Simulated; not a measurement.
Reactions of CH8OSi3 (`O=C[SiH2][SiH2][SiH3]`).

Computed with an electronic-structure code on PBE0-D4/def2-TZVP structures; ΔE is electronic, products minus reactants. CCSD(T)/CBS is the MP2 limit (def2-TZVPP, def2-QZVPP) plus CCSD(T) − MP2 in def2-TZVPP, frozen cores. This one scheme is used for every species. DFT in def2-TZVPP. For Br, Ge outer-core shells are correlated without core-valence functions, which leaves a few kJ/mol of doubt a bond. Scalar relativity is left out up to krypton. Each species was taken in one conformer, which may not be the lowest. Close contacts that the SMILES don't draw, and that count in the energies: Cl···B 2.15 Å in `BC(F)Cl`.

```json
{"reaction": "`O=C[SiH2][SiH2][SiH3]` + `[SiH3][SiH2][GeH3]` → `[SiH3][SiH2][SiH2][GeH2][SiH2][SiH3]` + `C=O`", "ωB97X-V (kJ/mol)": "-45", "CCSD/CBS(def2) (kJ/mol)": "-49", "PBE0-D4 (kJ/mol)": "-55", "CCSD(T)/CBS(def2) (kJ/mol)": "-52"}
{"reaction": "`O=C[SiH2][SiH2][SiH3]` + `O=C=C[SiH3]` → `O=C=C([SiH3])[SiH3]` + `O=C[SiH2][SiH3]`", "ωB97X-V (kJ/mol)": "-22", "CCSD/CBS(def2) (kJ/mol)": "-26", "PBE0-D4 (kJ/mol)": "-17", "CCSD(T)/CBS(def2) (kJ/mol)": "-26"}
{"reaction": "`O=C[SiH2][SiH2][SiH3]` + `F[SiH3]` → `O=C[SiH2][SiH2]F` + disilane", "ωB97X-V (kJ/mol)": "15", "CCSD/CBS(def2) (kJ/mol)": "17", "PBE0-D4 (kJ/mol)": "17", "CCSD(T)/CBS(def2) (kJ/mol)": "18"}
{"reaction": "`O=C[SiH2][SiH2][SiH3]` + `BC(F)Cl` → `O=C[SiH2][SiH2]F` + `BC([SiH3])Cl`", "ωB97X-V (kJ/mol)": "-181", "CCSD/CBS(def2) (kJ/mol)": "-201", "PBE0-D4 (kJ/mol)": "-161", "CCSD(T)/CBS(def2) (kJ/mol)": "-193"}
{"reaction": "`O=C[SiH2][SiH2][SiH3]` + `N=C(F)Cl` → `N=C([SiH3])Cl` + `O=C[SiH2][SiH2]F`", "ωB97X-V (kJ/mol)": "-150", "CCSD/CBS(def2) (kJ/mol)": "-172", "PBE0-D4 (kJ/mol)": "-134", "CCSD(T)/CBS(def2) (kJ/mol)": "-169"}
{"reaction": "`O=C[SiH2][SiH2][SiH3]` + silanol → `O=C[SiH2]O[SiH3]` + disilane", "ωB97X-V (kJ/mol)": "-101", "CCSD/CBS(def2) (kJ/mol)": "-107", "PBE0-D4 (kJ/mol)": "-84", "CCSD(T)/CBS(def2) (kJ/mol)": "-102"}
{"reaction": "`O=C[SiH2][SiH2][SiH3]` + HBr → `O=C[SiH2]Br` + disilane", "ωB97X-V (kJ/mol)": "-80", "CCSD/CBS(def2) (kJ/mol)": "-85", "PBE0-D4 (kJ/mol)": "-71", "CCSD(T)/CBS(def2) (kJ/mol)": "-82"}
{"reaction": "`O=C[SiH2][SiH2][SiH3]` + NH₃ → `N[SiH2][SiH2][SiH3]` + `C=O`", "ωB97X-V (kJ/mol)": "-51", "CCSD/CBS(def2) (kJ/mol)": "-54", "PBE0-D4 (kJ/mol)": "-47", "CCSD(T)/CBS(def2) (kJ/mol)": "-51"}
{"reaction": "`O=C[SiH2][SiH2][SiH3]` → `C[SiH]1[SiH2]O[SiH2]1`", "ωB97X-V (kJ/mol)": "-295", "CCSD/CBS(def2) (kJ/mol)": "-306", "PBE0-D4 (kJ/mol)": "-298", "CCSD(T)/CBS(def2) (kJ/mol)": "-304"}
{"reaction": "`O=C[SiH2][SiH2][SiH3]` + `O=C[SiH](O)Cl` → `O=C[SiH](Cl)O[SiH3]` + `O=C[SiH2][SiH3]`", "ωB97X-V (kJ/mol)": "-89", "CCSD/CBS(def2) (kJ/mol)": "-96", "PBE0-D4 (kJ/mol)": "-73", "CCSD(T)/CBS(def2) (kJ/mol)": "-91"}
```

Largest T1 diagnostic: 0.016, for `O=C=C[SiH3]`.

Wall-clock times of runs on species here (2 to 20 atoms): PBE0-D4/def2-TZVPP single point (23 runs), 0.35 to 8.6 s each on 2 to 4 threads, plus one NVIDIA H100 GPU for one of the runs; wB97X-V/def2-TZVPP single point (23 runs), 0.95 to 19 s each on 2 to 4 threads, plus one NVIDIA H100 GPU for one of the runs; CCSD(T)/def2-QZVPP single point (4 runs), 6.5 to 13 s each on 2 threads; PBE0-D4/def2-TZVP relaxation (23 runs), 2.4 s to 2.3 min each on 2 to 4 threads, plus one NVIDIA H100 GPU for one of the runs; CCSD(T)/def2-TZVPP single point (23 runs), 0.89 s to 5.5 min each on 2 to 4 threads, plus one NVIDIA H100 GPU for one of the runs; PBE0-D4/def2-TZVP vibrational analysis (16 runs), 3.5 s to 4.4 min each on 2 to 4 threads. They ran on various AMD EPYC, Arm Neoverse and Intel Xeon processors (where recorded). Some hosts and some GPUs were shared, and the program was a development build.
